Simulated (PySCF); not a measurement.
C₅H₆O₂, SMILES C1(OCO1)CC#C. Heavy atoms are numbered as in [CH:1]#[C:2][CH2:3][CH:4]1[O:5][CH2:6][O:7]1. Hydrogens are named by the atom that carries them.

Coordinates come from a PBE0-D3(BJ)/def2-SVP optimisation. The structure was generated by enumeration, and PubChem lists no compound with its InChIKey, so it may never have been made. Other conformers were not sampled.

Computed with PySCF with B3LYP/pcSseg-1.

GIAO shieldings, no solvent; atoms alike by connectivity are averaged. δ = σ(ref) − σ: ¹³C against TMS (σ = 181.3 ppm); ¹⁷O against H2O (σ = 333.8 ppm); ¹H against TMS (σ = 31.68 ppm), references at their B3LYP-D3(BJ)/def2-TZVP geometries, non-relativistic.

```json
[
 {"nucleus": "¹³C", "atoms": "C4 (CH)", "count": "1", "δ (ppm)": "119.1"},
 {"nucleus": "¹³C", "atoms": "C6 (CH2)", "count": "1", "δ (ppm)": "111.0"},
 {"nucleus": "¹³C", "atoms": "C2", "count": "1", "δ (ppm)": "82.8"},
 {"nucleus": "¹³C", "atoms": "C1 (CH)", "count": "1", "δ (ppm)": "75.8"},
 {"nucleus": "¹³C", "atoms": "C3 (CH2)", "count": "1", "δ (ppm)": "32.9"},
 {"nucleus": "¹⁷O", "atoms": "O5", "count": "2", "δ (ppm)": "80.2"},
 {"nucleus": "¹H", "atoms": "H on C6", "count": "2", "δ (ppm)": "6.60"},
 {"nucleus": "¹H", "atoms": "H on C4", "count": "1", "δ (ppm)": "6.43"},
 {"nucleus": "¹H", "atoms": "H on C3", "count": "2", "δ (ppm)": "2.74"},
 {"nucleus": "¹H", "atoms": "H on C1", "count": "1", "δ (ppm)": "2.07"}
]
```
